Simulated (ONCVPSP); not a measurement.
**hafnium (Hf): excitation energies, all-electron against ONCV**

ONCVPSP 4.0.1 input, shortened (lines: element, Z, core and valence counts, functional; n l f; lmax; l rc ep ncon nbas qcut; lloc lpopt rc5 dvloc0; l nproj debl; icmod fcfact rcfact), PBE, scalar-relativistic:

```
  Hf 72.00    9    5        4      upf
    1    0    2.00
    2    0    2.00
    2    1    6.00
    3    0    2.00
    3    1    6.00
    3    2   10.00
    4    0    2.00
    4    1    6.00
    4    2   10.00
    4    3   14.00
    5    0    2.00
    5    1    6.00
    5    2    2.00
    6    0    2.00
    3
    0    2.20    0.00    3    7    6.20
    1    1.75    0.00    3    7    9.60
    2    2.45    0.00    4    9    7.30
    3    0.65    0.00    4    8   30.40
    3    5    0.65    0.00
    0    2    2.80
    1    3    3.80
    2    2    3.40
    3    0    0.70
    3    4.50    1.70
```

Energies are relative to the spin-unpolarised reference configuration 4f14 5s2 5p6 5d2 6s2; without spin polarisation the order of configurations can differ from experiment. Not all tests gave a result: 1 of 4 tests not solved or not reliable.

| valence configuration | charge | ΔE all-electron (eV) | error AE − PS (meV) |
| --- | --- | --- | --- |
| 4f14 5s2 5p6 5d2 6s1 | +1 | 7.977 | -4.3 |
| 4f14 5s2 5p6 5d2 6s0 | +2 | 22.157 | -15 |
| 4f14 5s2 5p6 5d3 6s1 | 0 | 2.593 | -10 |

Levels in the configuration 4f14 5s2 5p6 5d2 6s0:

```json
{"level": "4f", "all-electron (eV)": "-31.910", "pseudo (eV)": "-32.023"}
{"level": "5s", "all-electron (eV)": "-82.083", "pseudo (eV)": "-82.117"}
{"level": "5p", "all-electron (eV)": "-50.626", "pseudo (eV)": "-50.610"}
{"level": "5d", "all-electron (eV)": "-16.704", "pseudo (eV)": "-16.693"}
```

Note: ghosts flagged at negative energy: s at -1766.0 eV, s at -209.1 eV, p at -1156.1 eV, d at -444.4 eV; GHOST(+) flagged for p at 483.4 eV. A true bound ghost makes a file unfit for plane-wave use.

Time and hardware: the ONCVPSP run behind this took 4.7 s (wall time) on one thread (processor not recorded).
